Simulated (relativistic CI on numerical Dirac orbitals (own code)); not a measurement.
Calculated at this level of theory: Dirac-Coulomb-Breit CI, separate exchange-only KLI orbitals for each configuration, model QED (radiative potential, 1s self-energy scaled to tabulated hydrogen-like ionisation energies), unscaled Slater integrals (own radial code, finite nucleus).

Configurations in the expansion (outside the closed core [Ar] 3d10): 4s²4p⁶4d⁶, 4s²4p⁶4d⁵4f, 4s²4p⁵4d⁷, 4s²4p⁵4d⁶4f, 4s4p⁶4d⁷, 4s4p⁶4d⁶4f, 4s²4p⁶4d⁵5s, 4s²4p⁶4d⁴4f5s, 4s²4p⁶4d⁵5d, 4s²4p⁶4d⁵6s, 4s4p⁶4d⁶5s, 4p⁶4d⁸, 4p⁵4d⁹, 4p⁵4d⁸4f, 4s²4p⁶4d⁴5s², 4s²4p⁶4d³4f5s², 4s²4p⁵4d⁴4f5s², 4s4p⁶4d⁴4f5s². Double excitations out of closed p, d and f shells are left out; levels of such configurations are missing from the list, as are those of other unlisted configurations, and high levels can miss mixing partners.

At this charge energies of transitions that change n are usually good to better than 1 %, and those within a shell (Δn = 0) to a few per cent.

Outline of the computed level scheme of Sg LXV. Lowest level of each configuration: 4s²4p⁶4d⁶ ³F4 at 0.000 eV; 4s²4p⁶4d⁵4f ³H°4 at 343.224 eV.

Some strong electric-dipole decays among the lowest 45 levels: 4s²4p⁶4d⁵4f ³G°5 → 4s²4p⁶4d⁶ ³F4 (3.8e+11 s⁻¹); 4s²4p⁶4d⁵4f ³F°3 → 4s²4p⁶4d⁶ ³P2 (2.6e+11 s⁻¹); 4s²4p⁶4d⁵4f ³D°1 → 4s²4p⁶4d⁶ ³P0 (2.4e+11 s⁻¹); 4s²4p⁶4d⁵4f ³D°1 → 4s²4p⁶4d⁶ ³P2 (1.3e+11 s⁻¹); 4s²4p⁶4d⁵4f ³D°2 → 4s²4p⁶4d⁶ ³P2 (1.1e+11 s⁻¹); 4s²4p⁶4d⁵4f ³F°4 → 4s²4p⁶4d⁶ ³F4 (7.9e+10 s⁻¹); 4s²4p⁶4d⁵4f ³F°3 → 4s²4p⁶4d⁶ ³F4 (3.7e+10 s⁻¹); 4s²4p⁶4d⁵4f ³H°4 → 4s²4p⁶4d⁶ ³F4 (1.4e+10 s⁻¹).

LS names give the leading component of a level, which can be under half, so a name can repeat, a term be missing and a line seem to break the LS rules.

Time and hardware: the calculation behind this took 8.6 s on one thread of AMD EPYC 7R13 (Zen 3). The host was shared with other jobs.
